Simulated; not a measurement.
The francium ion Fr2+ inside a hard spherical wall (all orbitals vanish at R), configuration held at [Hg] 6p5 and not refilled when levels cross. All-electron calculation, scalar-relativistic Kohn-Sham, PBEsol, spin-unpolarised, spherical densities, finite nucleus; Fermi nuclear charge, rms radius 5.6951 fm. Program: a radial shooting solver on a logarithmic mesh with Libxc functionals. Eigenvalues in eV, with the zero of energy where the potential of the charges vanishes at infinity; a dash marks a level that is unbound or too diffuse for the functional's potential to be trusted. A positive occupied level is held by the wall or, in an anion where self-interaction has pushed it up, behind a barrier. The pressure on the wall is -dE/dV.

\begin{tabular}{lrrrrrrrrr}
R (bohr) & E (hartree) & kinetic (hartree) & e(5p) & e(5d) & e(6s) & e(6p) & e(7s, empty) & e(6d, empty) & pressure (GPa) \\ \hline
free & -24241.2760 & 27881.475 & -159.69 & -73.721 & -43.911 & -26.867 & -12.021 & -11.130 & 0 \\
20 & -24241.2760 & 27881.475 & -159.69 & -73.721 & -43.911 & -26.867 & -12.021 & -11.130 & < 0.0001 \\
15 & -24241.2760 & 27881.475 & -159.69 & -73.721 & -43.911 & -26.867 & -12.021 & -11.130 & < 0.0001 \\
8 & -24241.2759 & 27881.475 & -159.69 & -73.719 & -43.910 & -26.866 & -11.881 & -11.079 & 0.00195 \\
7 & -24241.2757 & 27881.479 & -159.68 & -73.709 & -43.901 & -26.858 & -11.544 & -10.949 & 0.0277 \\
6 & -24241.2734 & 27881.507 & -159.61 & -73.635 & -43.840 & -26.794 & -10.475 & -10.513 & 0.376 \\
5 & -24241.2522 & 27881.713 & -159.14 & -73.185 & -43.475 & -26.387 & -7.122 & -9.051 & 4.85 \\
3.5 & -24240.6930 & 27885.295 & -153.81 & -68.128 & -39.125 & -20.655 & 17.985 & 2.860 & 235 \\
3 & -24239.5848 & 27891.040 & -147.85 & -62.568 & -33.313 & -12.516 & 45.906 & 16.817 & 949 \\
2.5 & -24236.1352 & 27906.826 & -135.94 & -51.441 & -18.557 & 7.854 & 105.61 & 48.023 & 4430 \\
2 & -24223.8635 & 27957.039 & -109.78 & -25.346 & 26.156 & 66.331 & 248.48 & 126.46 & 26500 \\
\end{tabular}

Run times: 11 timed runs behind this took 0.15 to 0.17 s of wall time each (median 0.16 s), on one thread (processor not recorded).
